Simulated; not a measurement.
Molecular dynamics of C3H12BNSi

input.yaml

```yaml
crystal:
  periodic: [false, false, false]
  atoms:
    - { symbol: C, position_ang: [0.054685, -1.831079, -0.69462] }
    - { symbol: B, position_ang: [0.590256, -0.387559, -0.350281] }
    - { symbol: C, position_ang: [2.094971, -0.183234, 0.079463] }
    - { symbol: C, position_ang: [-0.386021, 0.835347, -0.386001] }
    - { symbol: "N", position_ang: [-1.607632, 0.6546, -1.29155] }
    - { symbol: Si, position_ang: [-0.820312, 1.17816, 1.451168] }
    - { symbol: H, position_ang: [0.797828, -2.626281, -0.561208] }
    - { symbol: H, position_ang: [-0.284198, -1.85161, -1.742646] }
    - { symbol: H, position_ang: [-0.829006, -2.086275, -0.09007] }
    - { symbol: H, position_ang: [2.365229, -0.850477, 0.911618] }
    - { symbol: H, position_ang: [2.745429, -0.477319, -0.759689] }
    - { symbol: H, position_ang: [2.355456, 0.844542, 0.360299] }
    - { symbol: H, position_ang: [0.140265, 1.742622, -0.735532] }
    - { symbol: H, position_ang: [-2.27992, 1.427626, -0.99894] }
    - { symbol: H, position_ang: [-2.102543, -0.198758, -0.895491] }
    - { symbol: H, position_ang: [-1.787662, 2.254733, 1.485455] }
    - { symbol: H, position_ang: [0.341114, 1.559607, 2.224479] }
    - { symbol: H, position_ang: [-1.425438, 0.006656, 2.045548] }
basis:
  gaussian: { orbitals: STO-3G }
hamiltonian:
  xc: r2scan
md:
  timestep: 1.0
  n_steps: 265
  ensemble: nvt_langevin
  temperature: 50.0
  initial_velocities: maxwell_boltzmann
  seed: 779756
  friction: 0.005
  temperature_schedule:
    - { n_steps: 66, end_temperature: 50.0 }
    - { n_steps: 198, end_temperature: 150.0 }
scf:
  lower_state_search: "off"
```

Command:

```bash
$ dft run input.yaml --threads 1 --pin off --max-ram 2048MiB --backend cpu --events-out ev --progress --plain --runs-dir out
```

It starts from a relaxed structure.

Output, in part (one step line in 3, the closing report, with atoms numbered from 0):

```
md step     0: t =     0.00 fs  T =    47.2 K (target 50.0 K)  F+E_penalty+E_count = -13189.53313046 eV  E_kin = 0.109871 eV  (13 SCF iters)
md step     3: t =     3.00 fs  T =    23.3 K (target 50.0 K)  F+E_penalty+E_count = -13189.48296106 eV  E_kin = 0.054182 eV  (11 SCF iters)
md step     6: t =     6.00 fs  T =    17.9 K (target 50.0 K)  F+E_penalty+E_count = -13189.47201306 eV  E_kin = 0.041686 eV  (18 SCF iters)
md step     9: t =     9.00 fs  T =    27.0 K (target 50.0 K)  F+E_penalty+E_count = -13189.49392037 eV  E_kin = 0.062797 eV  (12 SCF iters)
md step    12: t =    12.00 fs  T =    26.3 K (target 50.0 K)  F+E_penalty+E_count = -13189.49349329 eV  E_kin = 0.061113 eV  (12 SCF iters)
md step    15: t =    15.00 fs  T =    23.4 K (target 50.0 K)  F+E_penalty+E_count = -13189.48656321 eV  E_kin = 0.054465 eV  (18 SCF iters)
md step    18: t =    18.00 fs  T =    26.3 K (target 50.0 K)  F+E_penalty+E_count = -13189.48423055 eV  E_kin = 0.061265 eV  (18 SCF iters)
md step    21: t =    21.00 fs  T =    23.3 K (target 50.0 K)  F+E_penalty+E_count = -13189.47692235 eV  E_kin = 0.054179 eV  (18 SCF iters)
md step    24: t =    24.00 fs  T =    25.8 K (target 50.0 K)  F+E_penalty+E_count = -13189.48371103 eV  E_kin = 0.060057 eV  (18 SCF iters)
md step    27: t =    27.00 fs  T =    23.5 K (target 50.0 K)  F+E_penalty+E_count = -13189.47828283 eV  E_kin = 0.054788 eV  (12 SCF iters)
md step    30: t =    30.00 fs  T =    33.8 K (target 50.0 K)  F+E_penalty+E_count = -13189.50066762 eV  E_kin = 0.078736 eV  (18 SCF iters)
md step    33: t =    33.00 fs  T =    24.0 K (target 50.0 K)  F+E_penalty+E_count = -13189.47340895 eV  E_kin = 0.055790 eV  (18 SCF iters)
md step    36: t =    36.00 fs  T =    24.5 K (target 50.0 K)  F+E_penalty+E_count = -13189.47049945 eV  E_kin = 0.056917 eV  (18 SCF iters)
md step    39: t =    39.00 fs  T =    30.6 K (target 50.0 K)  F+E_penalty+E_count = -13189.47811585 eV  E_kin = 0.071208 eV  (18 SCF iters)
md step    42: t =    42.00 fs  T =    29.7 K (target 50.0 K)  F+E_penalty+E_count = -13189.47003211 eV  E_kin = 0.069121 eV  (18 SCF iters)
md step    45: t =    45.00 fs  T =    28.4 K (target 50.0 K)  F+E_penalty+E_count = -13189.46968706 eV  E_kin = 0.066158 eV  (18 SCF iters)
md step    48: t =    48.00 fs  T =    30.4 K (target 50.0 K)  F+E_penalty+E_count = -13189.47555396 eV  E_kin = 0.070783 eV  (12 SCF iters)
md step    51: t =    51.00 fs  T =    26.3 K (target 50.0 K)  F+E_penalty+E_count = -13189.46409363 eV  E_kin = 0.061119 eV  (18 SCF iters)
md step    54: t =    54.00 fs  T =    31.6 K (target 50.0 K)  F+E_penalty+E_count = -13189.48282961 eV  E_kin = 0.073415 eV  (18 SCF iters)
md step    57: t =    57.00 fs  T =    23.4 K (target 50.0 K)  F+E_penalty+E_count = -13189.46096876 eV  E_kin = 0.054411 eV  (12 SCF iters)
md step    60: t =    60.00 fs  T =    32.1 K (target 50.0 K)  F+E_penalty+E_count = -13189.47771139 eV  E_kin = 0.074661 eV  (18 SCF iters)
md step    63: t =    63.00 fs  T =    28.7 K (target 50.0 K)  F+E_penalty+E_count = -13189.46620931 eV  E_kin = 0.066873 eV  (12 SCF iters)
md step    66: t =    66.00 fs  T =    26.8 K (target 50.0 K)  F+E_penalty+E_count = -13189.46498109 eV  E_kin = 0.062409 eV  (12 SCF iters)
md step    69: t =    69.00 fs  T =    26.2 K (target 51.3 K)  F+E_penalty+E_count = -13189.46172018 eV  E_kin = 0.061049 eV  (18 SCF iters)
md step    72: t =    72.00 fs  T =    24.4 K (target 52.8 K)  F+E_penalty+E_count = -13189.45690464 eV  E_kin = 0.056877 eV  (12 SCF iters)
md step    75: t =    75.00 fs  T =    32.1 K (target 54.3 K)  F+E_penalty+E_count = -13189.47522036 eV  E_kin = 0.074636 eV  (18 SCF iters)
md step    78: t =    78.00 fs  T =    33.3 K (target 55.8 K)  F+E_penalty+E_count = -13189.47804459 eV  E_kin = 0.077412 eV  (18 SCF iters)
md step    81: t =    81.00 fs  T =    18.7 K (target 57.3 K)  F+E_penalty+E_count = -13189.44402330 eV  E_kin = 0.043586 eV  (12 SCF iters)
md step    84: t =    84.00 fs  T =    29.9 K (target 58.8 K)  F+E_penalty+E_count = -13189.47279498 eV  E_kin = 0.069494 eV  (18 SCF iters)
md step    87: t =    87.00 fs  T =    32.4 K (target 60.4 K)  F+E_penalty+E_count = -13189.47517465 eV  E_kin = 0.075307 eV  (18 SCF iters)
md step    90: t =    90.00 fs  T =    25.9 K (target 61.9 K)  F+E_penalty+E_count = -13189.45445382 eV  E_kin = 0.060325 eV  (18 SCF iters)
md step    93: t =    93.00 fs  T =    27.8 K (target 63.4 K)  F+E_penalty+E_count = -13189.46290384 eV  E_kin = 0.064797 eV  (18 SCF iters)
md step    96: t =    96.00 fs  T =    25.3 K (target 64.9 K)  F+E_penalty+E_count = -13189.45114600 eV  E_kin = 0.058923 eV  (12 SCF iters)
md step    99: t =    99.00 fs  T =    35.6 K (target 66.4 K)  F+E_penalty+E_count = -13189.47742584 eV  E_kin = 0.082854 eV  (18 SCF iters)
md step   102: t =   102.00 fs  T =    22.3 K (target 67.9 K)  F+E_penalty+E_count = -13189.44041848 eV  E_kin = 0.051984 eV  (12 SCF iters)
md step   105: t =   105.00 fs  T =    32.1 K (target 69.4 K)  F+E_penalty+E_count = -13189.45177205 eV  E_kin = 0.074742 eV  (18 SCF iters)
md step   108: t =   108.00 fs  T =    40.5 K (target 71.0 K)  F+E_penalty+E_count = -13189.46793632 eV  E_kin = 0.094259 eV  (18 SCF iters)
md step   111: t =   111.00 fs  T =    21.8 K (target 72.5 K)  F+E_penalty+E_count = -13189.42374296 eV  E_kin = 0.050612 eV  (12 SCF iters)
md step   114: t =   114.00 fs  T =    33.2 K (target 74.0 K)  F+E_penalty+E_count = -13189.45129132 eV  E_kin = 0.077151 eV  (18 SCF iters)
md step   117: t =   117.00 fs  T =    39.3 K (target 75.5 K)  F+E_penalty+E_count = -13189.45138738 eV  E_kin = 0.091350 eV  (18 SCF iters)
md step   120: t =   120.00 fs  T =    32.5 K (target 77.0 K)  F+E_penalty+E_count = -13189.42930578 eV  E_kin = 0.075525 eV  (17 SCF iters)
md step   123: t =   123.00 fs  T =    39.5 K (target 78.5 K)  F+E_penalty+E_count = -13189.44831132 eV  E_kin = 0.091978 eV  (18 SCF iters)
md step   126: t =   126.00 fs  T =    30.2 K (target 80.1 K)  F+E_penalty+E_count = -13189.41584284 eV  E_kin = 0.070335 eV  (12 SCF iters)
md step   129: t =   129.00 fs  T =    48.3 K (target 81.6 K)  F+E_penalty+E_count = -13189.45892053 eV  E_kin = 0.112360 eV  (18 SCF iters)
md step   132: t =   132.00 fs  T =    44.9 K (target 83.1 K)  F+E_penalty+E_count = -13189.44433749 eV  E_kin = 0.104496 eV  (18 SCF iters)
md step   135: t =   135.00 fs  T =    32.4 K (target 84.6 K)  F+E_penalty+E_count = -13189.41086626 eV  E_kin = 0.075453 eV  (18 SCF iters)
md step   138: t =   138.00 fs  T =    52.1 K (target 86.1 K)  F+E_penalty+E_count = -13189.44289935 eV  E_kin = 0.121119 eV  (18 SCF iters)
md step   141: t =   141.00 fs  T =    41.3 K (target 87.6 K)  F+E_penalty+E_count = -13189.41595727 eV  E_kin = 0.096152 eV  (17 SCF iters)
md step   144: t =   144.00 fs  T =    40.7 K (target 89.1 K)  F+E_penalty+E_count = -13189.42532275 eV  E_kin = 0.094705 eV  (17 SCF iters)
md step   147: t =   147.00 fs  T =    47.5 K (target 90.7 K)  F+E_penalty+E_count = -13189.43987455 eV  E_kin = 0.110405 eV  (18 SCF iters)
md step   150: t =   150.00 fs  T =    51.7 K (target 92.2 K)  F+E_penalty+E_count = -13189.44304815 eV  E_kin = 0.120269 eV  (18 SCF iters)
md step   153: t =   153.00 fs  T =    51.8 K (target 93.7 K)  F+E_penalty+E_count = -13189.45377589 eV  E_kin = 0.120566 eV  (18 SCF iters)
md step   156: t =   156.00 fs  T =    45.3 K (target 95.2 K)  F+E_penalty+E_count = -13189.42600670 eV  E_kin = 0.105377 eV  (18 SCF iters)
md step   159: t =   159.00 fs  T =    50.0 K (target 96.7 K)  F+E_penalty+E_count = -13189.43126893 eV  E_kin = 0.116406 eV  (18 SCF iters)
md step   162: t =   162.00 fs  T =    55.0 K (target 98.2 K)  F+E_penalty+E_count = -13189.43642632 eV  E_kin = 0.128041 eV  (18 SCF iters)
md step   165: t =   165.00 fs  T =    43.7 K (target 99.7 K)  F+E_penalty+E_count = -13189.40229018 eV  E_kin = 0.101698 eV  (17 SCF iters)
md step   168: t =   168.00 fs  T =    62.7 K (target 101.3 K)  F+E_penalty+E_count = -13189.43984737 eV  E_kin = 0.145769 eV  (18 SCF iters)
md step   171: t =   171.00 fs  T =    58.4 K (target 102.8 K)  F+E_penalty+E_count = -13189.42395243 eV  E_kin = 0.135814 eV  (18 SCF iters)
md step   174: t =   174.00 fs  T =    55.6 K (target 104.3 K)  F+E_penalty+E_count = -13189.41638111 eV  E_kin = 0.129360 eV  (17 SCF iters)
md step   177: t =   177.00 fs  T =    57.9 K (target 105.8 K)  F+E_penalty+E_count = -13189.42310696 eV  E_kin = 0.134635 eV  (18 SCF iters)
md step   180: t =   180.00 fs  T =    50.7 K (target 107.3 K)  F+E_penalty+E_count = -13189.39852609 eV  E_kin = 0.118033 eV  (17 SCF iters)
md step   183: t =   183.00 fs  T =    58.2 K (target 108.8 K)  F+E_penalty+E_count = -13189.42143199 eV  E_kin = 0.135388 eV  (17 SCF iters)
md step   186: t =   186.00 fs  T =    45.1 K (target 110.4 K)  F+E_penalty+E_count = -13189.39242520 eV  E_kin = 0.104833 eV  (18 SCF iters)
md step   189: t =   189.00 fs  T =    62.3 K (target 111.9 K)  F+E_penalty+E_count = -13189.41221086 eV  E_kin = 0.144937 eV  (17 SCF iters)
md step   192: t =   192.00 fs  T =    70.2 K (target 113.4 K)  F+E_penalty+E_count = -13189.42786788 eV  E_kin = 0.163406 eV  (17 SCF iters)
md step   195: t =   195.00 fs  T =    49.0 K (target 114.9 K)  F+E_penalty+E_count = -13189.36769842 eV  E_kin = 0.113911 eV  (17 SCF iters)
md step   198: t =   198.00 fs  T =    73.0 K (target 116.4 K)  F+E_penalty+E_count = -13189.42852714 eV  E_kin = 0.169765 eV  (17 SCF iters)
md step   201: t =   201.00 fs  T =    71.3 K (target 117.9 K)  F+E_penalty+E_count = -13189.41197840 eV  E_kin = 0.166000 eV  (18 SCF iters)
md step   204: t =   204.00 fs  T =    63.4 K (target 119.4 K)  F+E_penalty+E_count = -13189.39185969 eV  E_kin = 0.147468 eV  (18 SCF iters)
md step   207: t =   207.00 fs  T =    71.7 K (target 121.0 K)  F+E_penalty+E_count = -13189.41246998 eV  E_kin = 0.166830 eV  (17 SCF iters)
md step   210: t =   210.00 fs  T =    50.6 K (target 122.5 K)  F+E_penalty+E_count = -13189.36210395 eV  E_kin = 0.117842 eV  (17 SCF iters)
md step   213: t =   213.00 fs  T =    65.8 K (target 124.0 K)  F+E_penalty+E_count = -13189.38337612 eV  E_kin = 0.153069 eV  (17 SCF iters)
md step   216: t =   216.00 fs  T =    69.1 K (target 125.5 K)  F+E_penalty+E_count = -13189.39043567 eV  E_kin = 0.160668 eV  (17 SCF iters)
md step   219: t =   219.00 fs  T =    70.6 K (target 127.0 K)  F+E_penalty+E_count = -13189.38390689 eV  E_kin = 0.164336 eV  (17 SCF iters)
md step   222: t =   222.00 fs  T =    85.5 K (target 128.5 K)  F+E_penalty+E_count = -13189.43000733 eV  E_kin = 0.198998 eV  (18 SCF iters)
md step   225: t =   225.00 fs  T =    70.7 K (target 130.1 K)  F+E_penalty+E_count = -13189.38895096 eV  E_kin = 0.164563 eV  (17 SCF iters)
md step   228: t =   228.00 fs  T =    71.3 K (target 131.6 K)  F+E_penalty+E_count = -13189.40731099 eV  E_kin = 0.165834 eV  (17 SCF iters)
md step   231: t =   231.00 fs  T =    68.0 K (target 133.1 K)  F+E_penalty+E_count = -13189.39239394 eV  E_kin = 0.158204 eV  (17 SCF iters)
md step   234: t =   234.00 fs  T =    62.2 K (target 134.6 K)  F+E_penalty+E_count = -13189.37553323 eV  E_kin = 0.144650 eV  (17 SCF iters)
md step   237: t =   237.00 fs  T =    71.4 K (target 136.1 K)  F+E_penalty+E_count = -13189.40718162 eV  E_kin = 0.166103 eV  (17 SCF iters)
md step   240: t =   240.00 fs  T =    73.6 K (target 137.6 K)  F+E_penalty+E_count = -13189.40113203 eV  E_kin = 0.171136 eV  (17 SCF iters)
md step   243: t =   243.00 fs  T =    55.4 K (target 139.1 K)  F+E_penalty+E_count = -13189.37495759 eV  E_kin = 0.128821 eV  (17 SCF iters)
md step   246: t =   246.00 fs  T =    57.2 K (target 140.7 K)  F+E_penalty+E_count = -13189.36506860 eV  E_kin = 0.133051 eV  (17 SCF iters)
md step   249: t =   249.00 fs  T =    68.9 K (target 142.2 K)  F+E_penalty+E_count = -13189.40057565 eV  E_kin = 0.160378 eV  (17 SCF iters)
md step   252: t =   252.00 fs  T =    68.6 K (target 143.7 K)  F+E_penalty+E_count = -13189.41009324 eV  E_kin = 0.159591 eV  (17 SCF iters)
md step   255: t =   255.00 fs  T =    41.0 K (target 145.2 K)  F+E_penalty+E_count = -13189.34503035 eV  E_kin = 0.095416 eV  (18 SCF iters)
md step   258: t =   258.00 fs  T =    62.3 K (target 146.7 K)  F+E_penalty+E_count = -13189.39665133 eV  E_kin = 0.144961 eV  (18 SCF iters)
md step   261: t =   261.00 fs  T =    66.5 K (target 148.2 K)  F+E_penalty+E_count = -13189.40817549 eV  E_kin = 0.154779 eV  (18 SCF iters)
md step   264: t =   264.00 fs  T =    53.3 K (target 149.7 K)  F+E_penalty+E_count = -13189.36196609 eV  E_kin = 0.123997 eV  (18 SCF iters)
md step   265: t =   265.00 fs  T =    46.2 K (target 150.0 K)  F+E_penalty+E_count = -13189.34045617 eV  E_kin = 0.107451 eV  (17 SCF iters)
Total energy: -13189.34046409 eV, -484.6993219993 hartree
Atom 0 at     0.069774    -1.918934    -0.243061 Å, force    -0.818683    -0.093083     0.018840 eV/Å
Atom 1 at     0.533314    -0.421100    -0.135148 Å, force    -0.305294    -0.169860     0.003748 eV/Å
Atom 2 at     2.046681    -0.095125     0.154816 Å, force     0.452512     0.692918     0.824638 eV/Å
Atom 3 at    -0.513031     0.727118    -0.333196 Å, force    -0.234416     0.952544    -1.175977 eV/Å
Atom 4 at    -1.797131     0.376650    -1.154720 Å, force     0.852181    -1.662698     0.525751 eV/Å
Atom 5 at    -0.955051     1.326496     1.406567 Å, force     0.102024     1.055620     0.718749 eV/Å
Atom 6 at     0.818703    -2.645877     0.046953 Å, force     0.508143    -0.345151    -0.054049 eV/Å
Atom 7 at    -0.243419    -2.111772    -1.282232 Å, force     0.218693    -0.060594    -0.080558 eV/Å
Atom 8 at    -0.834615    -2.162613     0.343845 Å, force     0.123870     0.342003     0.040771 eV/Å
Atom 9 at     2.501013    -0.725733     0.951966 Å, force    -0.443955     0.183650    -0.296682 eV/Å
Atom 10 at     2.608005    -0.373529    -0.756584 Å, force     0.044882     0.400913     0.022164 eV/Å
Atom 11 at     2.244534     0.979367     0.438585 Å, force    -0.053892    -1.071347    -0.641364 eV/Å
Atom 12 at    -0.047004     1.596028    -0.883587 Å, force    -0.252430    -0.571931     0.587856 eV/Å
Atom 13 at    -2.553210     1.051000    -0.870129 Å, force    -0.135593     0.745049     0.374150 eV/Å
Atom 14 at    -2.154400    -0.504226    -0.637007 Å, force     0.182967     0.497393    -0.512152 eV/Å
Atom 15 at    -2.085875     2.234504     1.285566 Å, force     0.302241     0.105118    -0.099997 eV/Å
Atom 16 at     0.137818     1.991666     2.163033 Å, force    -0.619708    -0.456330    -0.551206 eV/Å
Atom 17 at    -1.494389     0.250486     2.173351 Å, force     0.076456    -0.544215     0.295317 eV/Å
Dipole moment:    -0.035211     0.051105     0.294248 e Å
```

The run went to its last step. The schedule's set-point averaged 117 K over the second half and the system 59 K, so it lags behind the ramp. A run of 0.27 ps of so small a system gives no equilibrium averages. Limits of this set-up: minimal basis.

The same pairs are bonded in the first frame and the last. Pairs count as bonded within 1.25 times the sum of covalent radii (0.12 Å more for H–H).

Last frame:

```xyz
18
Properties=species:S:1:pos:R:3
C 0.070 -1.919 -0.243
B 0.533 -0.421 -0.135
C 2.047 -0.095 0.155
C -0.513 0.727 -0.333
N -1.797 0.377 -1.155
Si -0.955 1.327 1.407
H 0.819 -2.646 0.047
H -0.243 -2.112 -1.282
H -0.835 -2.163 0.344
H 2.501 -0.726 0.952
H 2.608 -0.373 -0.757
H 2.244 0.979 0.439
H -0.047 1.596 -0.884
H -2.553 1.051 -0.870
H -2.154 -0.504 -0.637
H -2.086 2.235 1.286
H 0.138 1.992 2.163
H -1.494 0.251 2.173
```

Time of the run: 19 min on 1 thread of Arm Neoverse V2 (shared host), peak memory 0.1 GiB.
